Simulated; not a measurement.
Ra2+, 86 electrons, occupied as [Hg] 6p5 7s1 (not the ground configuration).

All-electron calculation, Dirac Kohn-Sham, LDA (Slater exchange, Perdew-Wang correlation), spin-unpolarised, spherical densities, point nucleus; open shells are shared between the two j in proportion to 2j + 1. Program: a radial shooting solver on a logarithmic mesh with Libxc functionals.

Energy parts (Ry):
part                        energy
total                  -50072.3326
kinetic                 60048.9736
electron-nucleus      -128057.9108
Hartree                 18792.9221
exchange-correlation     -856.3174

Orbitals (lengths in bohr, moments of r in powers of bohr; <r^-3> diverges for s and p1/2; r(max) is where P^2 peaks):
orbital     occ.  eigenvalue (Ry)    r(max)      <r>  <r^-3>      <r^2>
1s1/2          2        -7641.076  0.008776  0.01456       -  0.0002961
2s1/2          2        -1403.903   0.05189  0.06045       -   0.004397
2p1/2          2        -1351.910   0.03743  0.04922       -   0.003057
2p3/2          4        -1126.012   0.04587  0.05891   30060   0.004229
3s1/2          2        -349.0813    0.1462   0.1573       -    0.02845
3p1/2          2        -325.4867    0.1357   0.1481       -    0.02567
3p3/2          4        -274.0722    0.1526   0.1656    7310    0.03187
3d3/2          4        -236.0633    0.1177   0.1432    1295    0.02406
3d5/2          6        -225.3987    0.1222   0.1484    1022    0.02572
4s1/2          2        -86.50567    0.3265   0.3438       -     0.1336
4p1/2          2        -76.04007    0.3229   0.3431       -     0.1341
4p3/2          4        -62.93114    0.3564   0.3789    1877     0.1631
4d3/2          4        -46.07570    0.3451   0.3781   308.4     0.1649
4d5/2          6        -43.64142    0.3549   0.3891   237.0     0.1744
4f5/2          6        -21.55321    0.3055   0.3850   56.33     0.1749
4f7/2          8        -20.94787    0.3099   0.3907   53.00     0.1799
5s1/2          2        -18.99915    0.6891   0.7316       -     0.5989
5p1/2          2        -15.09873    0.7133   0.7672       -     0.6617
5p3/2          4        -12.20010    0.7866   0.8491   412.4     0.8101
5d3/2          4         -6.54953    0.8677   0.9775   53.15      1.088
5d5/2          6         -6.13791    0.8933    1.008   40.21      1.158
6s1/2          2         -3.75467     1.509    1.651       -      3.045
6p1/2    1.66667         -2.69072     1.665    1.861       -      3.884
6p3/2    3.33333         -2.23547     1.861    2.085   63.44      4.876
7s1/2          1         -1.06454     3.505    3.786       -      15.91

The highest occupied level is 7s1/2 at -14.484 eV. Summed over all electrons, <r^2> = 67.69 bohr^2, which gives a Langevin (diamagnetic) susceptibility term of -53.6 x 10^-6 cm^3/mol.

The run behind this took 0.25 s (wall time) on one thread (processor not recorded).
